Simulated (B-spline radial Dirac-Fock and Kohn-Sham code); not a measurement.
Cm: K-LL lines in intermediate coupling

System: the Cm atom, [Rn] 5f8 7s2 (not the ground configuration).

The computed values come from a radial finite-basis atomic code: Dirac-Fock energy differences between relaxed states, corrected for Breit and QED terms. The two-hole levels come from diagonalising the Coulomb interaction among the jj configurations; intensities are independent-particle Coulomb rates. Kinetic energies are from the vacuum level. Correlation and solid-state effects are left out. Open outer shells are spectators and are not coupled to the holes. The rates lack the Breit term, which in heavy atoms raises K-L1L1 and K-L1L2. Labels follow the leading weight; the literature often keeps the label of the LS limit.

```tsv
kinetic energy (eV)	J	leading jj holes (weight)	leading LS term (weight)
78815.5	0	L1L1 (1.00)	¹S0 (1.00)
79695.1	1	L1L2 (1.00)	³P1 (0.65)
79752.3	0	L1L2 (1.00)	³P0 (1.00)
80466.1	0	L2L2 (1.00)	³P0 (0.66)
84365.9	1	L1L3 (1.00)	¹P1 (0.65)
84482.0	2	L1L3 (1.00)	³P2 (1.00)
85237.7	2	L2L3 (1.00)	¹D2 (0.67)
85271.2	1	L2L3 (1.00)	³P1 (1.00)
89905.8	0	L3L3 (1.00)	¹S0 (0.66)
89975.1	2	L3L3 (1.00)	³P2 (0.67)
```

The intensity is shared as follows: 85237.7 eV 29.4 %, 79695.1 eV 24.4 %, 78815.5 eV 16.8 %, 84365.9 eV 10.2 %, 89975.1 eV 8.0 %, 79752.3 eV 4.6 %, 84482.0 eV 3.2 %, 80466.1 eV 2.3 %, 89905.8 eV 0.8 %, 85271.2 eV 0.2 %.

The strongest line, by its leading LS label ¹D2, lies at 85237.7 eV. The mean weight of the leading component is 1.00 in jj and 0.80 in LS coupling, so jj labels describe these levels better.
